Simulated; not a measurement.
Molecule: BH, net charge 0, triplet state. This is an excited state: the ground state of BH is a closed-shell singlet, whose electron affinity is much smaller than that of the triplet asked for here.
Coordinates optimised at B3LYP-D3(BJ)/def2-TZVP:
SMILES: [BH]
```xyz
2

B      0.0000     0.0000    -0.1987
H      0.0000     0.0000     0.9933
```
Charge 0, spin multiplicity 3.

Wanted: vertical electron affinity (to the doublet state of charge -1; a negative value means that the extra electron is unbound and the number depends on the basis; each state is the SCF solution reached for its spin; the UHF <S^2> is 1.15 for the doublet (pure: 0.75); for the doublet T1 is 0.118), in eV. Cores are frozen in MP2, double hybrids, RPA and coupled cluster. Open shells: UHF or UKS. Spin-orbit coupling is left out. Non-relativistic. Anions need diffuse functions: plain sets have none, and the def2-D sets add few, on some elements no p functions. CBS marks a two-point X^-3 extrapolation of the correlation energy; Hartree-Fock from the larger set.

| level | program | vertical electron affinity (eV) |
|---|---|---|
| SVWN5/def2-TZVPD | unnamed code | 1.29 |
| B3LYP/def2-TZVPD | unnamed code | 1.27 |
| PBE0/def2-TZVPD | unnamed code | 1.06 |
| MP2/def2-QZVPPD | unnamed code | 0.85 |
| MP2/CBS(aug-cc-pVTZ,aug-cc-pVQZ) | unnamed code | 0.94 |
| RI-MP2/aug-cc-pVTZ | unnamed code | 0.89 |
| RI-MP2/def2-TZVPPD | unnamed code | 0.73 |

Task: Predict the CCSD(T)/CBS(aug-cc-pVTZ,aug-cc-pVQZ) result.

Result: 1.36 eV
